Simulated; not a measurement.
Results of a calculation; reference values are marked as such.
Species: Fr-. Configuration: [Rn] 7s2. Level of theory: scalar-relativistic Kohn-Sham, LDA (Slater exchange, Perdew-Wang correlation), spin-polarised, spherical densities, finite nucleus; Fermi nuclear charge, rms radius 5.6951 fm; hard spherical wall at 3 bohr (a radial shooting solver on a logarithmic mesh with Libxc functionals).

Unscreened Slater integrals over Kohn-Sham orbitals (cm^-1). They are taken over the spin-up orbitals. Empty in this configuration: 6d.

F0(7s,7s): 106140
F0(7s,6p): 106580
G1(7s,6p): 15680
F0(7s,6s): 110870
G0(7s,6s): 10865
F0(7s,5d): 129340
G2(7s,5d): 16585
F0(7s,6d): 104410
G2(7s,6d): 24024
F0(6p,6p): 109650
F2(6p,6p): 64195
F0(6p,6s): 113710
G1(6p,6s): 77101
F0(6p,5d): 127380
F2(6p,5d): 48363
G1(6p,5d): 18115
G3(6p,5d): 16731
F0(6p,6d): 106550
F2(6p,6d): 59401
G1(6p,6d): 66071
G3(6p,6d): 45129
F0(6s,6s): 119030
F0(6s,5d): 136820
G2(6s,5d): 28217
F0(6s,6d): 109890
G2(6s,6d): 41754
F0(5d,5d): 186220
F2(5d,5d): 97915
F4(5d,5d): 65913
F0(5d,6d): 124270
F2(5d,6d): 44780
F4(5d,6d): 24232
G0(5d,6d): 11718
G2(5d,6d): 16160
G4(5d,6d): 14021
F0(6d,6d): 104490
F2(6d,6d): 58226
F4(6d,6d): 42232

Cost: the run behind this took 0.35 s on one thread (processor not recorded).
